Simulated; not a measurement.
`CC(C)CB(Cl)Cl` + `[OH][Cd][OH]` → `CC(C)[O][Cd][OH]` + `CB(Cl)Cl`  (substitution at a C–C bond)

Isolated molecules relaxed with PBE0-D4/def2-TZVP; ΔE leaves out vibrations. CBS: MP2 limit from def2 TZ/QZ plus the TZ coupled-cluster correction, frozen cores. Functionals use def2-TZVPP. HSE06 is defined as in plane-wave codes. def2 core potentials past Kr. For Cd outer-core shells are correlated without core-valence functions, which leaves a few kJ/mol of doubt a bond. One conformer a species, not always the lowest.

(1) Is it downhill or uphill in electronic energy at CCSD(T)/CBS, and by how much? (An estimate is asked.)

(2) What do these levels give: PBE0, HSE06, CAM-B3LYP, MP2/def2-SVP, HF/def2-TZVPP, HF/CBS(def2)? (Estimate.)

(3) What do rigid-rotor, harmonic-oscillator terms from PBE0-D4/def2-TZVP frequencies (298.15 K, 1 bar) make of the CCSD(T)/CBS value? (Best estimate.)

Largest T1 diagnostic among the species: 0.017.

Answers

(1) The program gave: Uphill: ΔE = +0.34 eV.

(2) Computed: PBE0 0.25, HSE06 0.25, CAM-B3LYP 0.19, MP2/def2-SVP 0.19, HF/def2-TZVPP 0.15, HF/CBS(def2) 0.17 eV.

(3) The calculation gave: ΔZPE = -0.02 eV, ΔH = +0.32 eV, ΔS = 27 J/(mol·K), ΔG = +0.24 eV. Modes under 50 cm⁻¹ make the entropy rough.

From BLYP to BHLYP (50 % exact exchange), in def2-TZVPP and without D4, ΔE moves by +0.07 eV. Leaving LDA and LC-ωPBE aside and taking each functional with its dispersion term where it has one, the values, not all of them listed here, spread over 0.11 eV, from BLYP-D4 to PBE-QIDH. LDA lies +0.04 eV from PBE without D4.

Wall-clock times of runs on species here (5 to 16 atoms): CCSD(T)/def2-SVP single point (4 runs), 1.1 to 5.5 s each on 2 to 4 threads, plus one NVIDIA H100 GPU for 2 of the runs; PBE0-D4/def2-TZVP vibrational analysis (4 runs), 11 s to 2.6 min each on 2 to 4 threads, plus one NVIDIA H100 GPU for 2 of the runs. They ran on various AMD EPYC and Arm Neoverse processors. The hosts and some GPUs were shared, so the times are rough. The program was a development build.
